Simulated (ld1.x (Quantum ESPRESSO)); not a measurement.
# Scattering properties, TM potential for thorium (Th)

| Item | Value |
| --- | --- |
| Element | thorium (Th) |
| Generator | ld1.x (Quantum ESPRESSO) 7.5 |
| Type | norm-conserving Troullier–Martins (Kleinman–Bylander form) |
| Functional | LDA (PZ) |
| Relativity | scalar-relativistic |
| Frozen core | [Xe] 4f14 5d10 |
| Valence charge | 12 |
| Reference configuration | 5f0 6s2 6p6 6d2 7s1.5 7p0.5 |
| Partial waves | 6s (bound): rc 2.65 bohr; 6p (bound): rc 2.05 bohr; 5f (bound, empty): rc 1.50 bohr; 6d (bound): rc 3.00 bohr |
| Local potential | the d channel |
| Core correction | Bessel-smoothed model core inside 1.20 bohr |

Occupied shells without a wave of their own: 7p, 7s. They enter only through the test configuration that unscreens the potential, and ld1.x also counts them in the model core charge.

The phase is arctan(r·u′/u) with u = r·R(r), unwrapped; energies in Ry, scanned from -5 to 5 Ry. A pole is an energy at which the radial function vanishes at the test radius. The pseudo phase is shifted by a multiple of π to meet the all-electron one at the reference energy, and phase errors are pseudo minus all-electron; the curves can meet again beyond the range given. Levels narrower than the energy grid can be missing from the lists of poles.

Q: For each channel, where are the poles, and over which energies does the pseudopotential scatter like the atom?

A:

```tsv
channel	radius (bohr)	reference energy (Ry)	poles, all-electron	poles, pseudo	unbroken range about the reference energy with phases within 0.05 rad	phase error 1 Ry above the reference energy (rad)
s	3.26	-3.44	-3.40, 1.82	-3.40, 0.85	below -1.2	-0.003
p	3.26	-1.77	-1.60, 3.35	-1.61, 2.85	below 0.3	-0.003
d	3.26	-0.28	0.52	0.51	below 1.9	-0.004
f	3.26	-0.34	-0.24, 3.28	-0.24, 3.83	below 0.8	+0.028
```

The potential misses its own reference levels by up to 1.2 eV, so it is not fit for use. ld1.x takes every shell without a wave as core, so the model core holds the 7p, 7s electrons as well and exchange and correlation see them twice. This cancels in the reference configuration, but the file is broken for other ones, and its errors say nothing about a proper core correction.

Phases in the d channel:

```tsv
E (Ry)	all-electron	pseudo
-5.00	1.427	1.427
-4.48	1.418	1.418
-3.96	1.407	1.407
-3.44	1.393	1.393
-2.92	1.374	1.374
-2.40	1.348	1.347
-1.88	1.306	1.306
-1.36	1.228	1.227
-0.84	0.998	0.997
-0.32	-0.573	-0.573
0.20	-1.450	-1.451
0.72	-1.620	-1.624
1.24	-1.721	-1.732
1.76	-1.842	-1.874
2.28	-2.107	-2.268
2.80	-3.233	-3.815
3.32	-4.268	-4.416
3.84	-4.505	-4.572
4.36	-4.600	-4.647
4.88	-4.655	-4.695
```

The calculation behind this needed 3.7 s (wall time) on one thread (processor not recorded).
